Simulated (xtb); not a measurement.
C₇H₈CuN, charge +1, doublet, at the geometry of the source list (GFN-xTB shapes and energies of metal compounds can be far from the true ones) (the multiplicity is a formal guess); GFN1-xTB run with xtb.

xtb was given this input:
```
$ xtb mol.xyz --gfn 1 --chrg 1 --uhf 1 --hess --json

# file mol.xyz
17

Cu    -0.15700000    -0.05940000    -0.22970000
C     -2.08770000    -0.64720000    -0.99490000
C     -1.12710000    -1.60180000    -1.39060000
C     -0.17370000    -0.95050000    -2.20060000
C     -0.54490000     0.40630000    -2.30600000
C     -1.72780000     0.59380000    -1.56120000
H     -2.98270000    -0.84810000    -0.42900000
H     -1.16110000    -2.65790000    -1.17820000
H      0.64870000    -1.42200000    -2.71350000
H     -0.05480000     1.14980000    -2.91310000
H     -2.29980000     1.50530000    -1.50130000
C      2.20380000     0.85620000     3.28850000
N      1.44550000     0.56290000     2.16050000
C      0.81160000     0.31330000     1.21620000
H      2.13080000     1.92260000     3.50960000
H      3.24720000     0.59390000     3.10520000
H      1.82920000     0.28290000     4.13840000
```

Q: What does xtb print? Leave out banner, timings and long lists.

A: 
```
   ID    Z sym.   atoms
    1   29 Cu     1
    2    6 C      2-6, 12, 14
    3    1 H      7-11, 15-17
    4    7 N      13

           -------------------------------------------------
          |                Calculation Setup                |
           -------------------------------------------------

molecular fragmentation (1/2 indicates fragments):
11111111111222222
# atoms in fragment 1/2:    11     6
 fragment masses (1/2) :      128.64       41.05
CMA distance (Bohr)    :   7.657
constraining FC (au)   :  0.0500

           -------------------------------------------------
          |                 G F N 1 - x T B                 |
           -------------------------------------------------

          ...................................................
          :                      SETUP                      :
          :.................................................:
          :  # basis functions                  58          :
          :  # atomic orbitals                  57          :
          :  # shells                           35          :
          :  # electrons                        51          :
          :  # halogen bonds                     0          :
          :  max. iterations                   250          :
          :  Hamiltonian                  GFN1-xTB          :
          :  restarted?                      false          :
          :  GBSA solvation                  false          :
          :  PC potential                    false          :
          :  electronic temp.          300.0000000     K    :
          :  accuracy                    1.0000000          :
          :  -> integral cutoff          0.2500000E+02      :
          :  -> integral neglect         0.1000000E-07      :
          :  -> SCF convergence          0.1000000E-05 Eh   :
          :  -> wf. convergence          0.2000000E-04 e    :
          :  Broyden damping             0.4000000          :
          :  net charge                          1          :
          :  unpaired electrons                  1          :
          ...................................................

 iter      E             dE          RMSdq      gap      omega  full diag
   1    -26.5791617 -0.265792E+02  0.966E+00    4.83       0.0  T
   2    -26.6299712 -0.508095E-01  0.570E+00    3.36       1.0  T
   3    -26.6172735  0.126976E-01  0.147E+00    3.80       1.0  T
   4    -26.6356814 -0.184079E-01  0.213E-01    3.47       1.0  T
[...]
         :: total energy             -26.237438688905 Eh    ::
[...]
       5    297.86    -0.42602 ( 99.92%)    -0.52784 (  0.08%)    -0.42610
   ------------------------------------------------------------------------

   temp. (K)  partition function   enthalpy   heat capacity  entropy
                                   cal/mol     cal/K/mol   cal/K/mol   J/K/mol
 298.15  VIB   8.48                 2358.458     19.733     12.161
         ROT  0.592E+06              888.752      2.981     29.395
         INT  0.502E+07             3247.210     22.714     41.556
         TR   0.214E+28             1481.254      4.968     41.276
         TOT                        4728.4640    27.6818    82.8311   346.5654

       T/K    H(0)-H(T)+PV         H(T)/Eh          T*S/Eh         G(T)/Eh
   ------------------------------------------------------------------------
    298.15    0.753529E-02    0.127692E+00    0.393557E-01    0.883366E-01
   ------------------------------------------------------------------------

         :::::::::::::::::::::::::::::::::::::::::::::::::::::
         ::                  THERMODYNAMIC                  ::
         :::::::::::::::::::::::::::::::::::::::::::::::::::::
         :: total free energy         -26.149102065804 Eh   ::
         ::.................................................::
         :: total energy              -26.237438688942 Eh   ::
         :: zero point energy           0.120157069200 Eh   ::
         :: G(RRHO) w/o ZPVE           -0.031820446062 Eh   ::
         :: G(RRHO) contrib.            0.088336623138 Eh   ::
         :::::::::::::::::::::::::::::::::::::::::::::::::::::
imag cut-off (cm-1) :    5.00
 found            7  significant imaginary frequencies
 writing imag mode distorted coords to xtbhess.xyz
 for further optimization.

           -------------------------------------------------
          | TOTAL ENERGY              -26.237438688942 Eh   |
          | TOTAL ENTHALPY            -26.109746332788 Eh   |
          | TOTAL FREE ENERGY         -26.149102065804 Eh   |
          | GRADIENT NORM               0.061654187907 Eh/α |
          | HOMO-LUMO GAP               3.484126573789 eV   |
           -------------------------------------------------
########################################################################
[WARNING] Runtime exception occurred
-1- hessian_numhess: Hessian on incompletely optimized geometry!
########################################################################

normal termination of xtb
```
